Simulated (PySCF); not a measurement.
Molfile (atoms numbered from 1):
```
C5H8F3N
     RDKit          3D

 17 16  0  0  0  0  0  0  0  0999 V2000
   -1.9206    1.3003   -0.5031 C   0  0  0  0  0  0  0  0  0  0  0  0
   -0.9585    0.2174   -0.1487 C   0  0  0  0  0  0  0  0  0  0  0  0
   -1.5270   -1.1477    0.1161 C   0  0  0  0  0  0  0  0  0  0  0  0
    0.2672    0.5159   -0.0945 N   0  0  0  0  0  0  0  0  0  0  0  0
    1.2660   -0.4543    0.2371 C   0  0  0  0  0  0  0  0  0  0  0  0
    2.6267    0.2294    0.2112 C   0  0  0  0  0  0  0  0  0  0  0  0
    2.7232    1.2284    1.0933 F   0  0  0  0  0  0  0  0  0  0  0  0
    3.6074   -0.6440    0.5189 F   0  0  0  0  0  0  0  0  0  0  0  0
    2.9343    0.7305   -0.9887 F   0  0  0  0  0  0  0  0  0  0  0  0
   -2.6422    1.4324    0.3016 H   0  0  0  0  0  0  0  0  0  0  0  0
   -2.4673    1.0281   -1.4045 H   0  0  0  0  0  0  0  0  0  0  0  0
   -1.3849    2.2294   -0.6687 H   0  0  0  0  0  0  0  0  0  0  0  0
   -1.2692   -1.4677    1.1259 H   0  0  0  0  0  0  0  0  0  0  0  0
   -2.6068   -1.1561    0.0062 H   0  0  0  0  0  0  0  0  0  0  0  0
   -1.0930   -1.8708   -0.5746 H   0  0  0  0  0  0  0  0  0  0  0  0
    1.3054   -1.2849   -0.4807 H   0  0  0  0  0  0  0  0  0  0  0  0
    1.1321   -0.8743    1.2433 H   0  0  0  0  0  0  0  0  0  0  0  0
  1  2  1  0
  2  3  1  0
  2  4  2  3
  4  5  1  0
  5  6  1  0
  6  7  1  0
  6  8  1  0
  6  9  1  0
  1 10  1  0
  1 11  1  0
  1 12  1  0
  3 13  1  0
  3 14  1  0
  3 15  1  0
  5 16  1  0
  5 17  1  0
M  END
```

[PySCF: coordinates at the GFN2-xTB level; shielding tensors at PBE0/pcSseg-1 (GIAO); non-relativistic; single conformer; in vacuum; averaged over atoms made equivalent by symmetry, fast rotation or ring inversion]

δ = σ(ref) − σ, references computed at the same level: ¹³C vs TMS.

Question: Do the ¹³C shifts follow the atomic charges (in e)? Tabulate both.

Answer: 
```json
{"atoms": "C2", "hybridisation": "sp2", "δ (ppm)": "176.7", "σ para (ppm)": "-247", "Hirshfeld": "+0.11", "IAO": "+0.20", "Mulliken": "-0.11", "ESP-fitted": "+0.91"}
{"atoms": "C6", "hybridisation": "sp3", "δ (ppm)": "134.8", "σ para (ppm)": "-192", "Hirshfeld": "+0.25", "IAO": "+0.82", "Mulliken": "+0.81", "ESP-fitted": "+0.58"}
{"atoms": "C5", "hybridisation": "sp3", "δ (ppm)": "56.9", "σ para (ppm)": "-120", "Hirshfeld": "-0.05", "IAO": "-0.20", "Mulliken": "-0.11", "ESP-fitted": "+0.05"}
{"atoms": "C1", "hybridisation": "sp3", "δ (ppm)": "33.7", "σ para (ppm)": "-96", "Hirshfeld": "-0.12", "IAO": "-0.44", "Mulliken": "-0.19", "ESP-fitted": "-0.66"}
{"atoms": "C3", "hybridisation": "sp3", "δ (ppm)": "19.0", "σ para (ppm)": "-85", "Hirshfeld": "-0.12", "IAO": "-0.47", "Mulliken": "-0.24", "ESP-fitted": "-0.79"}
```

Correlation coefficients of δ with charge over these carbons: Hirshfeld +0.85, IAO +0.80, Mulliken +0.49, ESP-fitted +0.97; with the paramagnetic shielding -1.00. Among the 4 sp3 carbons alone: Hirshfeld +0.99, IAO +0.99, Mulliken +0.98, ESP-fitted +0.95. With so few points, grouped by hybridisation, these coefficients are fragile. Charge is one influence among several: hybridisation and low-lying excitations act through the paramagnetic term.

Shifts are as computed. Against solution values, carbons near 30 ppm lie about +3 ppm off and those near 130 ppm about +5 ppm (rms about the fit 2.1 ppm; single classes can miss by 10 ppm). Of 1328 compounds with measured shifts, 309 miss one by over three times the rms of a fit or turn the order of signals round; such compounds aren't used in these exercises. Signals without a measured value on file couldn't be tested in this way; 1H shifts scatter by 0.2 ppm about their fit, and single ones miss by 0.5 ppm.

The PBE0/pcSseg-1 NMR shielding run behind this (17 atoms in its input) took 26 s of wall time on one thread of Arm Neoverse V2, with a peak memory of 0.84 GiB. The host was shared, so the time is rough.
